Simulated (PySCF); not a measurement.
Electron correlation in Rn⁺ (radon, charge +1)

[Xe] 4f14 5d10 6s2 6p5, 2P determinant. Calculation: PySCF 2.14, in aug-cc-pVQZ-DK3; scalar relativity by spin-free X2C-1e. Frozen: [Xe] 4f14 5d10; 7 electrons correlated.

| level | correlation energy (mhartree) |
| --- | --- |
| CCSD | -131.59 |
| (T) | -3.83 |
| CCSD(T) | -135.42 |

Diagnostics: T1 = 0.0054, D1 = 0.0146, largest double amplitude 0.028.

Spin-orbit coupling, absent here, splits the open shell strongly.

Cost of the coupled-cluster step: about 26 core-seconds, for 7 correlated electrons.
